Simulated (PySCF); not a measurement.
Computed shifts of a molecule C2H6F2OSi, HF/pcSseg-1 run with PySCF, GIAO, gas phase, atoms alike by connectivity averaged where their shifts nearly agree, in ppm (number of nuclei): ¹³C: 119.3 (1), 47.7 (1). ¹⁹F: -75.4 (2). ²⁹Si: -57.1 (1). ¹H: 4.06 (3), 3.91 (3). References: ¹³C against TMS (σ = 192.6 ppm); ¹⁷O against H2O (σ = 333.0 ppm); ¹⁹F against CFCl3 (σ = 238.5 ppm); ²⁹Si against TMS (σ = 393.8 ppm); ¹H against TMS (σ = 31.99 ppm), references at their B3LYP-D3(BJ)/def2-TZVP geometries, non-relativistic. Geometry: B3LYP-D3(BJ)/def2-SVP. Other conformers were not sampled.

Question: Identify the compound among the candidates.
(A) CC(F)(F)[SiH2]O
(B) O[SiH](CF)CF
(C) COC(F)(F)[SiH3]
(D) OCC(F)(F)[SiH3]

Answer: C, COC(F)(F)[SiH3]
